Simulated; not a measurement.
A nudged elastic band was laid between two geometries of CH4NOSb (8 atoms, charge 0, multiplicity 1).

Level of theory: RKS B3LYP-D4/def2-SVPD.

| Item | Value |
| --- | --- |
| movable images | 9 |
| climbing image | yes |
| spring | 5.0 eV/Å² |
| optimiser | quadratic models (default) |
| start path | through a guess of the saddle point |
| force threshold | 0.03 eV/Å |
| iteration limit | 53 |
| end points | relaxed |

Initial state:

```xyz
8
Properties=species:S:1:pos:R:3
C -0.774 1.224 0.383
N 0.489 1.182 0.446
Sb 1.510 -0.627 0.174
O -0.049 -1.754 -0.477
H -1.288 2.187 0.545
H -1.423 0.355 0.162
H 1.913 -0.180 -1.442
H -0.287 -2.445 0.154
```

Final state:

```xyz
8
Properties=species:S:1:pos:R:3
C -0.556 1.052 0.112
N 0.653 0.713 -0.222
Sb 1.609 -1.209 -0.214
O -0.130 -2.026 0.485
H -0.874 2.095 0.078
H -1.241 0.270 0.443
H 1.258 1.483 -0.504
H -0.626 -2.435 -0.234
```

Question: Which bonds break or form, and what moves?

Answer: Bonds broken: Sb3–H7. Bonds formed: N2–H7.

Question: What energy profile does the band end with?

Answer: The forces met the threshold. The highest image is number 6 of 0 to 10, 1.77 eV above the first end and 1.74 eV above the last; the last end lies 0.03 eV above the first. The profile has 2 maxima (images 2, 6) with wells between them (image 3): this band takes more than one step, which may be the mechanism or a detour left from its start path. A vibrational analysis at the climbing image gives one clearly imaginary mode, 1473i cm⁻¹: a first-order saddle point. The orbitals stay closed-shell, which can raise the energy where a bond breaks towards radicals; this wasn't checked here.

```tsv
image	path coordinate (Å)	energy (eV)	Sb3–H7 (Å)	N2–H7 (Å)
0	0.00	0.00	1.72	2.73
1	0.58	0.04	1.73	2.72
2	1.16	0.06	1.74	2.75
3	1.74	0.00	1.73	2.76
4	2.32	0.09	1.73	2.49
5	2.90	0.70	1.74	1.99
6	3.48	1.77	1.91	1.34
7	3.92	1.02	2.25	1.06
8	4.37	0.27	2.57	1.02
9	4.81	0.08	2.70	1.02
10	5.26	0.03	2.73	1.02
```

Question: What is the geometry of the highest image?

Answer: 
```xyz
8
Properties=species:S:1:pos:R:3:forces:R:3
C -0.662 1.173 0.250 0.00 0.00 0.00
N 0.603 0.944 0.166 0.00 0.00 0.00
Sb 1.658 -0.895 0.248 0.00 0.00 0.00
O 0.122 -2.216 0.232 0.00 0.00 0.00
H -1.054 2.162 -0.026 0.00 0.00 0.00
H -1.390 0.419 0.590 0.00 0.00 0.00
H 1.230 0.536 -0.946 0.00 0.00 0.00
H -0.416 -2.181 -0.570 0.00 0.00 0.00
```

Time of the run: 8.2 min on 2 threads of Intel(R) Xeon(R) Gold 6455B (Sapphire Rapids), on a shared host, peak memory 0.38 GiB.
